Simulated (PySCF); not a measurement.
From a computed spectrum to the compound

A species of 5 atoms with charge 0 has these harmonic modes (PBE0, small Gaussian bases with core potentials, PySCF 2.14.0):

```tsv
cm⁻¹	km/mol	symmetry
103	6.6	b1
327	7.4	b2
348	64.4	a1
681	0.0	b2
752	72.0	a1
842	25.9	b1
1009	79.1	a1
1163	311.7	b2
1869	739.2	a1
```

**Question.** Which species is it, and in which structure?

**Answer.** Eu(CO3) (singlet in the valence; each metal's 4f electrons, 7 of them, lie in its core potential, out of spins and levels):
```xyz
5

Eu    0.0000    0.0000   -0.7252
O     1.1109    0.0000    1.1716
O    -1.1109    0.0000    1.1716
C     0.0000    0.0000    1.9345
O     0.0000    0.0000    3.1389
```
Ideal gas at 298.15 K and 1 bar: S = 327.9 J/(mol K), Cp = 66.5 J/(mol K), H − H(0 K) = 14.7 kJ/mol (rigid rotor, harmonic modes, spin degeneracy alone, that of the 4f electrons in the core included). An lcecp potential fixes the number of 4f electrons, so in runs with it no electron can move into or out of that shell.
 This is one of several that fit.

The PySCF run behind this (5 atoms in its input) needed 57 s of wall time on 2 threads of Arm Neoverse V1. The host was shared, so the time is rough.
